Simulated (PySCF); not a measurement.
PySCF input:

```python
from pyscf import gto, scf, dft

mol = gto.M(
    atom='''
    C     1.04026750   -0.37593961   -0.01423724
    N    -0.11684659    0.48974460    0.19151581
    C    -1.24598269   -0.02303043   -0.18381086
    H     1.77800493    0.11733555   -0.66719488
    H     1.55320242   -0.56566915    0.94223077
    H     0.76036857   -1.34627438   -0.46512181
    H    -2.03935871    0.76021600    0.03776388
    ''',
    basis='def2-tzvpd',
    charge=-1,
    spin=0,
    verbose=4,
)

mf = dft.RKS(mol, xc='bp86').density_fit(auxbasis='def2-universal-jkfit')
mf.grids.level = 3
mf.conv_tol = 1e-9
mf.max_cycle = 100
mf.max_memory = 1500
mf.kernel()
if not mf.converged:
    mf = mf.newton()
    mf.kernel(mf.make_rdm1())
mf.analyze()
```

**Question.** Predict the final energy.

**Answer.** -133.35009 Eh (BP86/def2-TZVPD).
